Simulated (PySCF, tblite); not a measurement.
Isomers of C7H11P. Level: GFN2-xTB in tblite, geometry and Hessian alike; calculated harmonic values, unscaled, isolated species. The method is semi-empirical: single wavenumbers can be off by several per cent or more. Modes of hydrogen on phosphorus can be 10 to 20 % off. One conformer each.

Electronic energies: PBE0/pcSseg-1 single points on the GFN2-xTB geometries (PySCF, gas phase).

```json
{"SMILES": "C=CC1=C(C(C)C)P1", "electronic energy, lowest = 0 (kJ/mol)": "123.6"}
{"SMILES": "C=C/C=P/C1CCC1", "electronic energy, lowest = 0 (kJ/mol)": "111.8"}
{"SMILES": "CC=P1(C)C=CC=C1", "electronic energy, lowest = 0 (kJ/mol)": "172.2"}
{"SMILES": "CCP1C=CCC=C1", "electronic energy, lowest = 0 (kJ/mol)": "0.0"}
```

How do GFN2-xTB zero-point energies change the relative energies?

| SMILES | ZPE (kJ/mol) | of it from modes above 1550 cm⁻¹ | electronic (kJ/mol) | with ZPE, lowest = 0 (kJ/mol) | lowest mode (cm⁻¹) | rings |
| --- | --- | --- | --- | --- | --- | --- |
| CCP1C=CCC=C1 | 413.0 | 217.2 | 0.0 | 0.0 | 57 | 1 |
| C=C/C=P/C1CCC1 | 415.6 | 208.6 | 111.8 | 114.5 | 52 | 1 |
| C=CC1=C(C(C)C)P1 | 403.6 | 214.8 | 123.6 | 114.2 | 28 | 1 |
| CC=P1(C)C=CC=C1 | 401.2 | 208.2 | 172.2 | 160.4 | 68 | 1 |

The zero-point energies span 14.4 kJ/mol, from `CC=P1(C)C=CC=C1` to `C=C/C=P/C1CCC1`. The lowest isomer stays, but the order above it changes.

And how do the electronic energies of GFN2-xTB itself compare?

`CCP1C=CCC=C1` 0.0; `C=C/C=P/C1CCC1` 70.6; `C=CC1=C(C(C)C)P1` 117.8; `CC=P1(C)C=CC=C1` 150.0 kJ/mol, lowest = 0. Against the energies above, taken from the same isomer `CCP1C=CCC=C1`, the largest difference is 41.2 kJ/mol.

What do entropy and thermal enthalpy add at 298.15 K and 1 bar (rigid rotor, harmonic oscillator, one conformer each)?

| SMILES | point group | symmetry number | S (J/(mol K)) | H − H(0) (kJ/mol) | ZPE + H − H(0) − TS (kJ/mol) |
| --- | --- | --- | --- | --- | --- |
| CCP1C=CCC=C1 | Cs | 1 | 387.2 | 26.14 | 323.7 |
| C=CC1=C(C(C)C)P1 | C1 | 1 | 421.5 | 29.63 | 307.5 |
| CC=P1(C)C=CC=C1 | C1 | 1 | 398.6 | 28.16 | 310.5 |

Not tabulated: `C=C/C=P/C1CCC1` (point group not settled).

Wall times with 19 atoms in the input, where recorded: PBE0/pcSseg-1 NMR shielding in PySCF (4 runs), 30 to 92 s each. They ran on one thread of Arm Neoverse V1 or Arm Neoverse V2 (where recorded). Some hosts were shared with other jobs, which can slow a run.
